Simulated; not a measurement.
Basis sets compared for the cluster BC₇ (the lowest doublet isomer of a short search). The state is a doublet with charge 0. Geometry PBE-D4/def2-SVP. The program on 4 threads of Arm Neoverse V2 on a shared host; times are rough, and most runs start from earlier orbitals.

```csv
atom,x (Å),y (Å),z (Å)
B1,0.701,-1.307,-0.011
C2,-0.324,1.520,1.241
C3,0.278,-1.547,-1.390
C4,0.371,0.363,1.417
C5,-0.921,0.817,-1.200
C6,-0.723,1.333,-0.011
C7,-0.336,-0.391,-1.366
C8,0.954,-0.787,1.322
```

The structure comes from a short search, and lower isomers may exist.

Binding counts from free atoms (B doublet, C triplet) in the same basis, without a counterpoise term.

| level | functions | energy (Eh) | HOMO (eV) | LUMO (eV) | binding per atom (eV) | wall time |
| --- | --- | --- | --- | --- | --- | --- |
| PBE-D4/def2-SVP | 112 | -290.6717 | -5.62 | -4.76 | 6.23 | 1.6 s |
| PBE-D4/def2-TZVP | 248 | -290.9822 | -5.64 | -4.77 | 6.12 | 4.5 s |
| PBE0-D4/def2-SVP | 112 | -290.6601 | -6.69 | -3.89 | 5.94 | 2.1 s |
| PBE0-D4/def2-TZVP (with forces) | 248 | -290.9714 | -6.66 | -3.86 | 5.84 | 8 s |

Problem. Estimate the rows for PBE-D4/def2-TZVPD, PBE0-D4/def2-TZVPD.

Solution. 
| level | functions | energy (Eh) | HOMO (eV) | LUMO (eV) | binding per atom (eV) | wall time |
| --- | --- | --- | --- | --- | --- | --- |
| PBE-D4/def2-TZVPD | 296 | -290.9828 | -5.65 | -4.78 | 6.12 | 7 s |
| PBE0-D4/def2-TZVPD | 296 | -290.9719 | -6.66 | -3.87 | 5.84 | 10 s |
